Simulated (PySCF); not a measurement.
Gas-phase reaction: 2 InH + C4H6 (cyclic) = 2 InH3 + C4H2

Method: PySCF energies (xtb for GFN2) plus ideal-gas RRHO corrections (1 bar). † marks an energy on the PBE0/def2-TZVP geometry and frequencies; other levels use their own. CCSD(T) freezes the core. All species are closed-shell singlets. In: scalar-relativistic def2 core potential, no spin-orbit coupling. InH, InH3: computed as isolated molecules; such fragments, hydroxides, amides, oligomers or adducts are transient or little studied in the gas. CCSD(T) isn't extrapolated to the basis-set limit.

```csv
level,"ΔH°(298 K), kJ"
CCSD(T)/def2-TZVPP†,…
GFN2-xTB,461
HF/def2-TZVP†,282
M06-2X/def2-TZVP†,304
PBE/def2-SVP,…
PBE0/def2-SVP†,…
LDA/def2-TZVP†,…
ωB97X-V/def2-TZVP†,297
```

**Question.** What belongs in the gaps?

**Answer.** 
- CCSD(T)/def2-TZVPP†, ΔH°(298 K), kJ: 285
- PBE/def2-SVP, ΔH°(298 K), kJ: 338
- PBE0/def2-SVP†, ΔH°(298 K), kJ: 355
- LDA/def2-TZVP†, ΔH°(298 K), kJ: 315
